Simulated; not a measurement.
Input: A basis named .json is the Basis Set Exchange file of that set.

Input:
```yaml
crystal:
  periodic: [false, false, false]
  atoms:
    - {symbol: C, position_ang: [-2.35417190, 0.07608942, -0.07374204]}
    - {symbol: C, position_ang: [-1.13845496, 0.18525793, 0.47864528]}
    - {symbol: C, position_ang: [0.10161686, -0.69758492, 0.18502119]}
    - {symbol: C, position_ang: [1.30038884, 0.05204366, -0.18558989]}
    - {symbol: N, position_ang: [2.22369139, 0.68716770, -0.46635726]}
    - {symbol: H, position_ang: [-2.33933676, -0.74094104, -0.83540601]}
    - {symbol: H, position_ang: [-0.91162219, 0.93051683, 1.25082103]}
    - {symbol: H, position_ang: [-0.14448421, -1.38124696, -0.63127198]}
    - {symbol: H, position_ang: [0.37333025, -1.31333932, 1.05435056]}
basis:
  gaussian:
    orbitals: cc-pVQZ
    fitting: {mean_field: def2-universal-jkfit, correlation: cc-pVQZ-RIFIT.json}
total_charge: -1
magnetization: {spin_polarized: false}
correlation: {method: mp2, electrons: outside_noble_gas}
```

Task: Which total energy does the run end on?

Result: -209.12630 Eh (RI-MP2/cc-pVQZ). The basis has 395 functions.
